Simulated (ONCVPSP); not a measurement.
Logarithmic derivatives: nobelium, ONCV

nobelium (No), optimised norm-conserving Vanderbilt (ONCV), made with ONCVPSP 4.0.1 (BLYP, non-relativistic). Core [Xe] 4f14 5d10, reference 5f14 6s2 6p6 6d1 7s1. Waves: 6s+7s: rc 2.70 bohr, ncon 4, nbas 7, qcut 5.4 1/bohr, 2 projectors; 6p: rc 1.85 bohr, ncon 4, nbas 8, qcut 3.6 1/bohr, 2 projectors, debl 1.8 Ha; 6d: rc 4.00 bohr, ncon 5, nbas 10, qcut 4.7 1/bohr, 2 projectors, debl 2.7 Ha; 5f: rc 1.10 bohr, ncon 4, nbas 8, qcut 15.8 1/bohr, local. Local part: the f channel. Core correction: Teter function, fcfact 4, rcfact 1.75.

The phase is arctan(r·R′/R) of the radial function R(r), unwrapped; energies in Ha, scanned from -3 to 5 Ha. A pole is an energy at which the radial function vanishes at the test radius. The pseudo phase is shifted by a multiple of π to meet the all-electron one at the reference energy, and phase errors are pseudo minus all-electron; the curves can meet again beyond the range given. Levels narrower than the energy grid can be missing from the lists of poles.

```csv
channel,radius (bohr),reference energy (Ha),"poles, all-electron","poles, pseudo",unbroken range about the reference energy with phases within 0.05 rad,phase error 1 Ha above the reference energy (rad)
s,2.74,-0.10,"-1.34, 2.15","-1.34, 1.69, 2.41",below 1.7,-0.005
p,1.88,-0.80,0.64,0.64,below 3.9,-0.000
d,4.06,-0.04,"0.09, 1.36, 3.50","0.09, 1.37, 3.51",below 0.5,+0.006
f,1.12,-0.51,2.00,2.03,the whole range,+0.001
```

Note: ghosts flagged at negative energy: s at -489.8 eV, p at -190.5 eV, d at -230.5 eV; GHOST(+) flagged for s at 50.5 eV. A true bound ghost makes a file unfit for plane-wave use.

Phases in the d channel:

| E (Ha) | all-electron | pseudo |
| --- | --- | --- |
| -2.98 | 1.458 | 1.458 |
| -2.76 | 1.453 | 1.453 |
| -2.54 | 1.448 | 1.448 |
| -2.32 | 1.441 | 1.441 |
| -2.10 | 1.434 | 1.434 |
| -1.88 | 1.425 | 1.425 |
| -1.66 | 1.413 | 1.413 |
| -1.44 | 1.400 | 1.400 |
| -1.22 | 1.382 | 1.382 |
| -1.00 | 1.357 | 1.357 |
| -0.78 | 1.320 | 1.320 |
| -0.56 | 1.254 | 1.255 |
| -0.34 | 1.094 | 1.094 |
| -0.12 | -0.126 | -0.125 |
| 0.10 | -1.589 | -1.588 |
| 0.32 | -1.964 | -1.957 |
| 0.54 | -3.374 | -3.312 |
| 0.76 | -4.383 | -4.370 |
| 0.98 | -4.579 | -4.573 |
| 1.20 | -4.667 | -4.663 |
| 1.42 | -4.729 | -4.726 |
| 1.64 | -4.791 | -4.787 |
| 1.86 | -4.882 | -4.877 |
| 2.08 | -5.133 | -5.122 |
| 2.30 | -6.858 | -6.841 |
| 2.52 | -7.583 | -7.583 |
| 2.74 | -7.718 | -7.718 |
| 2.96 | -7.777 | -7.777 |
| 3.18 | -7.814 | -7.813 |
| 3.40 | -7.842 | -7.841 |
| 3.62 | -7.867 | -7.866 |
| 3.84 | -7.894 | -7.892 |
| 4.06 | -7.926 | -7.925 |
| 4.28 | -7.976 | -7.975 |
| 4.50 | -8.084 | -8.089 |
| 4.72 | -8.591 | -8.781 |
| 4.94 | -10.511 | -10.633 |

Run time: the ONCVPSP run behind this took 6.5 s of wall time on one thread (processor not recorded).
